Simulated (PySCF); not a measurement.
C₂HCl₂, charge +1, singlet, geometry from GFN2-xTB (a state made from the parent by changing its charge); PySCF with M062X/6-31G*.

Input for PySCF:
```python
from pyscf import gto, scf, dft

mol = gto.M(
    atom='''
Cl    2.053182   -0.566584    0.151977
C     0.513949   -0.402768    0.063516
C    -0.767084   -0.360045   -0.000968
Cl   -1.889097    0.914468   -0.178212
H    -1.270631   -1.337155    0.070711
''',
    basis='6-31g*',
    charge=1,
    spin=0,
    verbose=4,
)

mf = dft.RKS(mol)
mf.xc = 'm062x'
mf.kernel()
mf.analyze()
```

### Question
Predict the main parts of the log of this PySCF run.

### Answer

```
PySCF version 2.14.0

[INPUT] verbose = 4
[INPUT] num. atoms = 5
[INPUT] num. electrons = 46
[INPUT] charge = 1
[INPUT] spin (= nelec alpha-beta = 2S) = 0
[INPUT] symmetry False subgroup None
[INPUT] Mole.unit = angstrom
[INPUT] Symbol           X                Y                Z      unit          X                Y                Z       unit  Magmom
[INPUT]  1 Cl     2.053182000000  -0.566584000000   0.151977000000 AA    3.879951663887  -1.070688586561   0.287194907233 Bohr   0.0
[INPUT]  2 C      0.513949000000  -0.402768000000   0.063516000000 AA    0.971222851994  -0.761121211739   0.120027844528 Bohr   0.0
[INPUT]  3 C     -0.767084000000  -0.360045000000  -0.000968000000 AA   -1.449578674536  -0.680386442519  -0.001829254889 Bohr   0.0
[INPUT]  4 Cl    -1.889097000000   0.914468000000  -0.178212000000 AA   -3.569875952737   1.728094069679  -0.336771872111 Bohr   0.0
[INPUT]  5 H     -1.270631000000  -1.337155000000   0.070711000000 AA   -2.401144595382  -2.526856736093   0.133624423994 Bohr   0.0

nuclear repulsion = 167.081829204469
number of shells = 30
number of NR pGTOs = 160
number of NR cGTOs = 66
basis = 6-31g*
ecp = {}

******** <class 'pyscf.dft.rks.RKS'> ********
method = RKS
initial guess = minao
damping factor = 0
level_shift factor = 0
DIIS = <class 'pyscf.scf.diis.CDIIS'>
diis_start_cycle = 1
diis_space = 8
diis_damp = 0
SCF conv_tol = 1e-09
SCF conv_tol_grad = None
SCF max_cycles = 50
direct_scf = True
direct_scf_tol = 1e-13
XC library pyscf.dft.libxc version 7.1.2
    S. Lehtola, C. Steigemann, M. J. T. Oliveira, and M. A. L. Marques,  SoftwareX 7, 1–5 (2018)
XC functionals = m062x
    Y. Zhao and D. G. Truhlar,  Theor. Chem. Acc. 120, 215 (2008)
    Y. Zhao and D. G. Truhlar,  Theor. Chem. Acc. 120, 215 (2008)
radial grids:
    Treutler-Ahlrichs [JCP 102, 346 (1995); DOI:10.1063/1.469408] (M4) radial grids

becke partition: Becke, JCP 88, 2547 (1988); DOI:10.1063/1.454033
pruning grids: <function nwchem_prune>
grids dens level: 3
symmetrized grids: False
atomic radii adjust function: <function treutler_atomic_radii_adjust>
small_rho_cutoff = 0
Set gradient conv threshold to 3.16228e-05
Initial guess from minao.
tot grids = 75808
init E= -997.829544707753
  HOMO = -0.263302307187737  LUMO = -0.145814840975579  gap/eV = 3.19700
cycle= 1 E= -996.567839924719  delta_E= 1.26  |g|= 0.521  |ddm|= 2.61
  HOMO = -0.567315624524479  LUMO = -0.467116034422963  gap/eV = 2.72657
cycle= 2 E= -996.523904882884  delta_E= 0.0439  |g|= 0.716  |ddm|= 1.63
  HOMO = -0.563382261808404  LUMO = -0.360701236649627  gap/eV = 5.51523
cycle= 3 E= -996.660029580452  delta_E= -0.136  |g|= 0.0677  |ddm|= 0.798
  HOMO = -0.553953128464366  LUMO = -0.346439723348709  gap/eV = 5.64673
cycle= 4 E= -996.661149101465  delta_E= -0.00112  |g|= 0.0311  |ddm|= 0.131
  HOMO = -0.554272304235919  LUMO = -0.344591369756211  gap/eV = 5.70571
cycle= 5 E= -996.661369044014  delta_E= -0.00022  |g|= 0.0106  |ddm|= 0.0403
  HOMO = -0.554857042975739  LUMO = -0.344823918139986  gap/eV = 5.71529
cycle= 6 E= -996.661400884371  delta_E= -3.18e-05  |g|= 0.0031  |ddm|= 0.0179
  HOMO = -0.555160485457322  LUMO = -0.344740559270071  gap/eV = 5.72582
cycle= 7 E= -996.661404130147  delta_E= -3.25e-06  |g|= 0.00102  |ddm|= 0.00506
  HOMO = -0.555045398196587  LUMO = -0.344706664784123  gap/eV = 5.72361
cycle= 8 E= -996.661404619557  delta_E= -4.89e-07  |g|= 0.000204  |ddm|= 0.00207
  HOMO = -0.555056024742123  LUMO = -0.34468304396757  gap/eV = 5.72454
cycle= 9 E= -996.661404653924  delta_E= -3.44e-08  |g|= 5.83e-05  |ddm|= 0.000604
  HOMO = -0.555057569099593  LUMO = -0.344679866138666  gap/eV = 5.72467
cycle= 10 E= -996.661404657636  delta_E= -3.71e-09  |g|= 1.52e-05  |ddm|= 0.000234
  HOMO = -0.555057019024018  LUMO = -0.34467871530598  gap/eV = 5.72469
cycle= 11 E= -996.661404657907  delta_E= -2.71e-10  |g|= 5.51e-06  |ddm|= 6.65e-05
  HOMO = -0.555057061849293  LUMO = -0.344679567651808  gap/eV = 5.72466
Extra cycle  E= -996.661404657927  delta_E= -1.98e-11  |g|= 5.19e-06  |ddm|= 1.73e-05
converged SCF energy = -996.661404657927
**** SCF Summaries ****
Total Energy =                        -996.661404657926937
Nuclear Repulsion Energy =             167.081829204469244
One-electron Energy =                -1693.164528715105007
Two-electron Energy =                  529.421294852708797
Two-electron Coulomb Energy =          596.725335258871496
DFT Exchange-Correlation Energy =      -67.304040406162670
HOMO-LUMO gap [eV] =                     5.724663204528062
**** MO energy ****
MO #1   energy= -102.990709327407  occ= 2
MO #2   energy= -102.88336890494   occ= 2
MO #3   energy= -10.9488835827048  occ= 2
MO #4   energy= -10.8765094982317  occ= 2
MO #5   energy= -10.1526935234986  occ= 2
MO #6   energy= -10.0458967915955  occ= 2
MO #7   energy= -7.87422193715145  occ= 2
MO #8   energy= -7.86931308850273  occ= 2
MO #9   energy= -7.86557045046617  occ= 2
MO #10  energy= -7.76898641485091  occ= 2
MO #11  energy= -7.76012624264542  occ= 2
MO #12  energy= -7.75945084900742  occ= 2
MO #13  energy= -1.32282660386225  occ= 2
MO #14  energy= -1.2156647945092   occ= 2
MO #15  energy= -1.09633497770388  occ= 2
MO #16  energy= -0.899666533834903 occ= 2
MO #17  energy= -0.82962874756392  occ= 2
MO #18  energy= -0.77470999977468  occ= 2
MO #19  energy= -0.758273004169092 occ= 2
MO #20  energy= -0.711469834190078 occ= 2
MO #21  energy= -0.655993955983944 occ= 2
MO #22  energy= -0.593858955681486 occ= 2
MO #23  energy= -0.555057061849293 occ= 2
MO #24  energy= -0.344679567651808 occ= 0
MO #25  energy= -0.206710704562246 occ= 0
MO #26  energy= -0.155953136452359 occ= 0
MO #27  energy= -0.0948377650108254 occ= 0
MO #28  energy= -0.0203030720046709 occ= 0
MO #29  energy= 0.0428229802071347 occ= 0
MO #30  energy= 0.184798782273205  occ= 0
MO #31  energy= 0.197589906588841  occ= 0
 ** Mulliken pop on meta-lowdin orthogonal AOs  **
 ** Mulliken pop  **
 ** Mulliken atomic charges  **
charge of    0Cl =      0.49979
charge of    1C =      0.17405
charge of    2C =     -0.10103
charge of    3Cl =      0.17751
charge of    4H =      0.24967

WARN: System has nonzero charge 1; the dipole moment is origin-dependent.
Location of origin: [0. 0. 0.]

Dipole moment(X, Y, Z, Debye):  2.19579, -2.23104,  0.32129
```
